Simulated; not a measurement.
Reactions of `OB(S)S`.

Computed with an electronic-structure code on PBE0-D4/def2-TZVP structures; ΔE is electronic, products minus reactants. CBS: MP2 limit from def2 TZ/QZ plus the TZ coupled-cluster correction, frozen cores. Small cases extrapolate CCSD(T) itself. DFT in def2-TZVPP. B3LYP here is the variant with VWN-RPA as its local correlation; programs differ in this. One conformer a species, not always the lowest.

```json
{"reaction": "`OB(S)S` + `[SiH3]Cl` → `OB(S)[SiH2]Cl` + H₂S", "CCSD(T)/CBS(def2) (kcal/mol)": "18.7"}
{"reaction": "`OB(S)S` + HCl → `SB(S)Cl` + H₂O", "CCSD(T)/CBS(def2) (kcal/mol)": "7.0"}
{"reaction": "`OB(S)S` + `CC=S` → `CB(O)S` + `S=CS`", "CCSD(T)/CBS(def2) (kcal/mol)": "?"}
{"reaction": "`OB(S)S` + CH₃OH → `COB(S)S` + H₂O", "CCSD(T)/CBS(def2) (kcal/mol)": "-2.9"}
{"reaction": "`OB(S)S` + `O[SiH]1C=N1` → `SBS` + `OC1=N[SiH]1O`", "CCSD(T)/CBS(def2) (kcal/mol)": "?"}
{"reaction": "`OB(S)S` + `CO[SiH](F)[SiH3]` → `COB(S)S` + `O[SiH](F)[SiH3]`", "CCSD(T)/CBS(def2) (kcal/mol)": "-1.6"}
```

Problem. Fill in the missing values. (Estimate.)

Solution. The calculation gave: `OB(S)S` + `CC=S` → `CB(O)S` + `S=CS`: +9.6 kcal/mol; `OB(S)S` + `O[SiH]1C=N1` → `SBS` + `OC1=N[SiH]1O`: +25.7 kcal/mol.

Largest T1 diagnostic: 0.018, for `S=CS`.

Extrapolated directly: `OB(S)S` + CH₃OH → `COB(S)S` + H₂O.

Wall-clock times of runs on species here (2 to 12 atoms): PBE0-D4/def2-TZVPP single point (17 runs), 0.2 to 4.4 s each; PBE0-D4/def2-TZVP vibrational analysis (14 runs), 0.8 s to 5 min each. They ran on 2 to 4 threads of various AMD EPYC, Arm Neoverse and Intel Xeon processors (where recorded). Some hosts were shared, and the program was a development build.
